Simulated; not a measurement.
Species: I0.75+. Configuration: [Kr] 4d10 5s2 5p(up 2.25, down 2) (fractional occupations, a model configuration).

Method: scalar-relativistic Kohn-Sham, r2SCAN, spin-polarised, spherical densities, finite nucleus; meta-GGA in the generalised Kohn-Sham scheme; Fermi nuclear charge, rms radius 4.75 fm; computed with a radial shooting solver on a logarithmic mesh with Libxc functionals.

Energy parts (hartree):
| part | energy |
|---|---|
| total | -7116.82729 |
| kinetic | 7470.15711 |
| electron-nucleus | -17205.82155 |
| Hartree | 2800.21656 |
| exchange-correlation | -181.37942 |

Orbitals (lengths in bohr, moments of r in powers of bohr; r(max) is where P^2 peaks):
orbital  occ.  eigenvalue (hartree)   r(max)     <r^2>      <r^4>
1s up       1             -1214.518  0.01754  0.001005  2.647e-06
1s down     1             -1214.518  0.01754  0.001005  2.647e-06
2s up       1             -188.4929  0.09906   0.01619  0.0004506
2s down     1             -188.4928  0.09906   0.01619  0.0004505
2p up       3             -169.0922  0.07950   0.01283  0.0003263
2p down     3             -169.0919  0.07950   0.01283  0.0003263
3s up       1             -38.49960   0.2852    0.1123    0.01919
3s down     1             -38.49936   0.2852    0.1123    0.01919
3p up       3             -32.17124   0.2791    0.1127    0.02022
3p down     3             -32.17090   0.2791    0.1127    0.02022
3d up       5             -22.70876   0.2321   0.09856    0.01776
3d down     5             -22.70840   0.2321   0.09856    0.01776
4s up       1              -7.06075   0.6811    0.6198     0.5649
4s down     1              -7.05994   0.6811    0.6198     0.5650
4p up       3              -5.06754   0.7152    0.7152     0.7792
4p down     3              -5.06682   0.7153    0.7151     0.7787
4d up       5              -2.15033   0.7777    0.9929      1.703
4d down     5              -2.14923   0.7777    0.9916      1.697
5s up       1              -0.90649    1.704     4.295      28.13
5s down     1              -0.89788    1.703     4.297      28.19
5p up    2.25              -0.49916    1.993     6.274      62.54
5p down     2              -0.49079    1.992     6.301      63.31

The highest occupied level is 5p down at -13.355 eV. The spin density at the nucleus is -0.0717 e/bohr^3 (1s -0.0578, 2s 0.0248, 3s 0.0369, 4s 0.1224, 5s -0.1980). The density falls to 0.001 e/bohr^3 at r = 4.26 bohr. Summed over all electrons, <r^2> = 52.76 bohr^2, which gives a Langevin (diamagnetic) susceptibility term of -41.8 x 10^-6 cm^3/mol. Spin moment in Bohr magnetons: 0.25.

Timing: the run behind this needed 0.23 s of wall time on one thread (processor not recorded).
